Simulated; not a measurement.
Input:

```yaml
accuracy: low
crystal:
  lattice:
    - [7.67918, 0.0, 0.0]
    - [0.0, 7.67918, 0.0]
    - [0.0, 0.0, 19.2555]
  atoms:
    - { symbol: H, position: [0.409392, 0.0, 0.0519332] }
    - { symbol: H, position: [0.090608, 0.0, 0.0519332] }
    - { symbol: H, position: [0.909392, 0.0, 0.0519332] }
    - { symbol: H, position: [0.590608, 0.0, 0.0519332] }
    - { symbol: H, position: [0.409392, 0.5, 0.0519332] }
    - { symbol: H, position: [0.090608, 0.5, 0.0519332] }
    - { symbol: H, position: [0.909392, 0.5, 0.0519332] }
    - { symbol: H, position: [0.590608, 0.5, 0.0519332] }
    - { symbol: Si, position: [0.25, 0.0, 0.0968814] }
    - { symbol: Si, position: [0.75, 0.0, 0.0968814] }
    - { symbol: Si, position: [0.25, 0.5, 0.0968814] }
    - { symbol: Si, position: [0.75, 0.5, 0.0968814] }
    - { symbol: Si, position: [0.25, 0.25, 0.1673807] }
    - { symbol: Si, position: [0.75, 0.25, 0.1673807] }
    - { symbol: Si, position: [0.25, 0.75, 0.1673807] }
    - { symbol: Si, position: [0.75, 0.75, 0.1673807] }
    - { symbol: Si, position: [0.0, 0.25, 0.2378801] }
    - { symbol: Si, position: [0.5, 0.25, 0.2378801] }
    - { symbol: Si, position: [0.0, 0.75, 0.2378801] }
    - { symbol: Si, position: [0.5, 0.75, 0.2378801] }
    - { symbol: Si, position: [0.0, 0.0, 0.3083794] }
    - { symbol: Si, position: [0.5, 0.0, 0.3083794] }
    - { symbol: Si, position: [0.0, 0.5, 0.3083794] }
    - { symbol: Si, position: [0.5, 0.5, 0.3083794] }
    - { symbol: Si, position: [0.25, 0.0969069, 0.3768014] }
    - { symbol: Si, position: [0.75, 0.0969069, 0.3768014] }
    - { symbol: Si, position: [0.25, 0.4030931, 0.3581055] }
    - { symbol: Si, position: [0.75, 0.4030931, 0.3581055] }
    - { symbol: Ge, position: [0.418977, 0.8595279, 0.418348] }
    - { symbol: H, position: [0.3285755, 0.7207292, 0.4678923] }
    - { symbol: H, position: [0.5093786, 0.9983265, 0.4678923] }
basis:
  ecutwfc: 420.0
kpoints:
  mp_grid: { grid: [1, 1, 1] }
hamiltonian:
  xc: pbe
  dispersion: d3bj
  pseudopotentials: { kind: paw, paw: { folder: soft_1 } }
scf:
  occupations: { method: fermi_dirac, width: 0.02 }
  lower_state_search: "off"
relax:
  f_tol: 0.08
  max_steps: 25
  adjacent_minimum: "off"
  constraints: [{ sites: [0, 1, 2, 3, 4, 5, 6, 7, 8, 9, 10, 11] }]
```

Command:

```bash
$ dft run input.yaml --threads 1 --pin off --max-ram 3072MiB --backend cpu --events-out ev --progress --plain --runs-dir out
```

Hardware: 1 thread of Arm Neoverse V2, with other jobs on the host.

Task: Roughly how long does this run take, and how much memory?

Result: 2.5 min, with a peak of 0.77 GiB, for 25 ionic steps.
